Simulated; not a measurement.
Reaction (formal exchange of groups at the Si–C bond): `O[SiH](I)CF` + `BC` → `CB[SiH](O)I` + `CF`

Gas-phase electronic energies from the program, PBE0-D4/def2-TZVP geometries. CCSD(T)/CBS adds triple-zeta CCSD(T) − MP2 to the extrapolated MP2 energy (def2 sets, frozen cores). This one scheme is used for every species. DFT in def2-TZVPP. Elements past krypton have def2 core potentials. For I outer-core shells are correlated without core-valence functions, which leaves a few kJ/mol of doubt a bond. One conformer a species, not always the lowest.

`O[SiH](I)CF`:

Cartesian coordinates in Å:
```
O 0.029 -0.942 -1.652
Si -0.575 0.048 -0.504
I -2.384 -1.021 0.757
C 0.676 0.518 0.828
F 1.771 1.157 0.260
H 0.346 -1.811 -1.398
H -1.105 1.225 -1.218
H 1.029 -0.367 1.369
H 0.214 1.192 1.558
```

`BC`:

```xyz
7

B     0.497    0.105   -0.717
C    -0.351   -0.011    0.573
H     0.045    0.605   -1.709
H     1.600   -0.361   -0.773
H    -1.136    0.740    0.682
H    -0.875   -0.976    0.447
H     0.220   -0.102    1.498
```

`CB[SiH](O)I`:

Z-matrix (Å, degrees):
```
C
B 1 1.552
H 1 1.103 2 104.1
H 1 1.092 2 113.7 3 -114.4
H 1 1.091 2 115.7 3 116.7
Si 2 1.980 1 122.8 3 -104.6
H 2 1.199 1 120.9 3 79.2
I 6 2.492 2 88.8 1 -94.0
O 6 1.640 2 115.2 1 19.8
H 6 1.485 2 122.5 1 159.0
H 9 0.959 6 118.3 2 -173.0
```

`CF`:

```xyz
5

C     0.026   -0.048   -0.027
F    -0.562    1.038    0.580
H     0.524   -0.656    0.732
H     0.757    0.304   -0.759
H    -0.745   -0.638   -0.527
```

| level | ΔE (kJ/mol) |
| --- | --- |
| B2PLYP | -5.1 |
| r2SCAN | -10.6 |

(1) What does CCSD(T)/CBS give? (An estimate is asked.)

Largest T1 diagnostic among the species: 0.011.

Answers

(1) The program gave: -7.8 kJ/mol. The listed levels differ from it by 2.7, -2.8 kJ/mol.

In def2-TZVPP, CCSD(T) changes the Hartree–Fock value by −13.8 kJ/mol (the triples alone add −2.4 kJ/mol) and MP2 changes it by −11.3 kJ/mol. The D4 term adds −3.8 kJ/mol with B3LYP and −2.3 kJ/mol with PBE0; it sums over pairs of atoms, weighted by their polarisabilities, and B3LYP, whose exchange is more repulsive, gets the larger term. From PBE to PBE0 (25 % exact exchange), in def2-TZVPP and without D4, ΔE moves by +3.9 kJ/mol.

B3LYP here is the variant with VWN-RPA as its local correlation; programs differ in this.

CCSD(T)/CBS has its own doubt, a few kJ/mol and more with outer-core shells, so smaller differences from it don't rank the levels.

Wall-clock times of runs on species here (5 to 11 atoms): PBE0-D4/def2-TZVPP single point (4 runs), 0.55 to 3.2 s each on 2 to 4 threads; PBE0-D4/def2-TZVP vibrational analysis (2 runs), 7.5 to 38 s each on 2 threads; PBE0-D4/def2-TZVP relaxation (4 runs), 4.2 s to 1.8 min each on 2 to 4 threads; CCSD(T)/def2-TZVPP single point (4 runs), 1.5 s to 4.7 min each on 2 to 4 threads. The processor was Arm Neoverse V2 (where recorded). Some hosts were shared, and the program was a development build.
